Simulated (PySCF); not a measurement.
Compound: C7H13O2P.
SMILES with atom numbers: `[CH2:1]=[C:2]([CH3:3])[P:4]1(=[O:5])[CH2:6][CH2:7][O:8][CH2:9][CH2:10]1`

Cartesian coordinates in Å at the GFN2-xTB level; atoms count from 1:
```
atom  x, y, z in Å
C1    -2.2302   -0.5567   -1.0868
C2    -1.8594   -0.1057    0.1019
C3    -2.7877    0.2218    1.2206
P4    -0.0998    0.1783    0.5203
O5     0.1262    0.6795    1.8813
C6     0.6060    1.2755   -0.7808
C7     2.1250    1.1947   -0.6232
O8     2.6301   -0.0992   -0.8488
C9     2.2945   -1.0172    0.1636
C10    0.8098   -1.3841    0.1650
H11   -3.2678   -0.7227   -1.3302
H12   -1.5183   -0.7789   -1.8640
H13   -2.6565    1.2650    1.5072
H14   -3.8258    0.0453    0.9488
H15   -2.5304   -0.3791    2.0926
H16    0.2629    2.2956   -0.5987
H17    0.3062    0.9606   -1.7787
H18    2.3972    1.5341    0.3882
H19    2.6237    1.8337   -1.3580
H20    2.5604   -0.6047    1.1492
H21    2.9103   -1.9007   -0.0292
H22    0.5191   -1.8098   -0.7937
H23    0.5994   -2.0982    0.9633
```

Definitions: NICS(0) = −σiso at the ring centroid; NICS(1) = −σiso and NICS(1)zz = −σzz at ±1 Å along the ring normal z. Level: GIAO PBE0/pcSseg-1 (PySCF, non-relativistic, gas phase) on the GFN2-xTB geometry, one conformer.

Ring bond lengths (Å), with Mayer bond orders in brackets: P4–C6 1.842 (0.92), C6–C7 1.529 (1.01), C7–O8 1.407 (0.94), O8–C9 1.407 (0.94), C9–C10 1.529 (1.01), C10–P4 1.842 (0.92).

Give the NICS values of each ring in ppm.

```json
{"ring": "P4–C6–C7–O8–C9–C10", "type": "6-membered ring with O and P; formal bonds all single", "NICS(0)": "-1.4", "NICS(1), two faces": "-0.9 / -1.7", "NICS(1)zz, two faces": "4.2 / 3.2", "rms pucker (Å)": "0.27", "centre to ring atoms, mean (Å)": "1.51"}
```

What do they say, and how far can they be read as aromaticity?

- P4–C6–C7–O8–C9–C10: mean NICS(1)zz 3.7 ppm, deshielded. P4, C6, C7, C9, C10 have four or more neighbours; no verdict on aromaticity is drawn.

What field does 9.4 T along the ring normal induce along that normal at the second NICS(1) probe listed for ring P4–C6–C7–O8–C9–C10, 1 Å off the ring?

NICSzz × B0 = 3.2 ppm × 9.4 T = 30 μT, along the applied field.

List the ring angles and the Hirshfeld charges of the ring atoms.

- P4–C6–C7–O8–C9–C10: P4 100.4° (+0.430 e), C6 106.0° (-0.125 e), C7 112.9° (+0.003 e), O8 113.5° (-0.148 e), C9 112.9° (+0.003 e), C10 106.0° (-0.125 e); sum 651.7° against 720° for a flat convex ring.

What are the shieldings of the ring atoms and their hydrogens in the same run (means over atoms taken as equivalent)?

```
   atoms                     environment  σ isotropic (ppm)
      P4           phosphoryl phosphorus              318.5
 C6 (×2)  sp3 carbon bound to phosphorus              150.6
 C7 (×2)      sp3 carbon bound to oxygen              118.7
      O8             cyclic ether oxygen              283.5
H16 (×2)              methylene hydrogen              30.21
H17 (×2)              methylene hydrogen              30.08
H18 (×2)              methylene hydrogen              27.47
H19 (×2)              methylene hydrogen              27.34
```

Rough CPU time on one thread of a shared machine: about 2.6 min. This is the whole shielding run at PBE0/pcSseg-1, SCF included.

The PBE0/pcSseg-1 NMR shielding run behind this (23 atoms in its input) took 2.6 min of wall time on one thread (processor not recorded).
